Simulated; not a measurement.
The numbers below are computed, except where a source is named.
The protactinium ion Pa20+, 71 electrons, occupied as [Xe] 4f14 5d3 (the NIST ground configuration). Level of theory: scalar-relativistic Kohn-Sham, LB94 model potential, spin-polarised, spherical densities, finite nucleus; open shells are filled with parallel spins first (spin-orbit coupling, left out, can overturn this in heavy ions); Fermi nuclear charge, rms radius 5.6995 fm (a radial shooting solver on a logarithmic mesh with Libxc functionals).

Radial electron density D(r) = 4 pi r^2 rho(r):

```
   r/bohr * D(r) (the largest magnitude, 177, reaches the edge; | marks zero)
 0.002097 |               *
 0.002753 |                    *
 0.003585 |                          *
 0.004668 |                                *
 0.006127 |                                     *
 0.007978 |                                        *
  0.01047 |                                       *
  0.01363 |                                     *
   0.0179 |                                   *
   0.0233 |                                      *
  0.03035 |                                               *
  0.03983 |                                                      *
  0.05186 |                                                    *
  0.06808 |                                            *
  0.08864 |                                             *
   0.1164 |                                                    *
   0.1515 |                                             *
   0.1973 |                                *
    0.259 |                                  *
   0.3372 |                                  *
   0.4426 |                    *
   0.5763 |          *
   0.7564 |      *
    0.985 |  *
    1.283 *
    1.684 *
    2.192 *
```

D(r) has 4 maxima, at r = 0.00878, 0.0428, 0.120, 0.299 bohr, and minima at 0.0176, 0.0761, 0.214 bohr, inside which lie 1.85, 10.87, 30.22 electrons.

Timing: the calculation behind this took 0.27 s on one thread (processor not recorded).
